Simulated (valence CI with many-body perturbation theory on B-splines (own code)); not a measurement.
# Bk LXVII: fill in the table

Method: configuration interaction combined with many-body perturbation theory (CI+MBPT): three valence electrons over a frozen Dirac-Fock core [Ar] 3d10, a basis of 11 s, 11 p, 9 d, 7 f, 5 g, 2 h, 1 i functions for each j, with the one-electron correlation potential Σ1, the two-electron term Σ2, the three-electron term Σ3, Breit, model QED; selected CI, second order for the rest (own B-spline code, finite nucleus).

No measured spectrum was set against this ion. As an estimate, large intervals hold to a few tenths of a per cent, small ones and those within an open d or f shell to about a per cent.

```tsv
Level	E (eV)
(4s^2 4p1/2) J=1/2	0.00
(4s 4p1/2^2) J=1/2	163.32
(4s^2 4p3/2) J=3/2	422.63
(4s 4p1/2 4p3/2) J=3/2 [a]	564.67
(4s 4p1/2 4p3/2) J=5/2	577.73
(4s 4p1/2 4p3/2) J=3/2 [b]	594.64
(4s 4p1/2 4p3/2) J=1/2	?
(4s^2 4d3/2) J=3/2	670.53
(4s^2 4d5/2) J=5/2	?
(4p1/2^2 4p3/2) J=3/2	?
(4s 4p1/2 4d3/2) J=3/2 [a]	800.02
(4s 4p1/2 4d3/2) J=5/2	812.48
(4s 4p1/2 4d3/2) J=1/2	831.59
(4s 4p1/2 4d3/2) J=3/2 [b]	835.29
(4s 4p1/2 4d5/2) J=5/2 [a]	?
(4s 4p1/2 4d5/2) J=7/2	906.46
(4s 4p1/2 4d5/2) J=5/2 [b]	915.10
(4s 4p1/2 4d5/2) J=3/2	?
(4p1/2^2 4d3/2) J=3/2	987.38
(4s 4p3/2^2) J=5/2	?
```

Levels are named by their leading jj configuration (3d3/2^4 stands for four electrons in 3d with j = 3/2), which in mixed levels can hold well under half, so a name can repeat and another be missing. Letters in brackets count levels of one name in rising energy.

(1) The levels stand in rising order. What does the calculation give for the missing energies?

Results:

(1) (4s 4p1/2 4p3/2) J=1/2 597.27; (4s^2 4d5/2) J=5/2 752.54; (4p1/2^2 4p3/2) J=3/2 756.89; (4s 4p1/2 4d5/2) J=5/2 [a] 896.45; (4s 4p1/2 4d5/2) J=3/2 917.45; (4s 4p3/2^2) J=5/2 994.47.

The calculation behind this took 2.1 min of wall time on one thread of Arm Neoverse V1. The host was shared with other jobs.
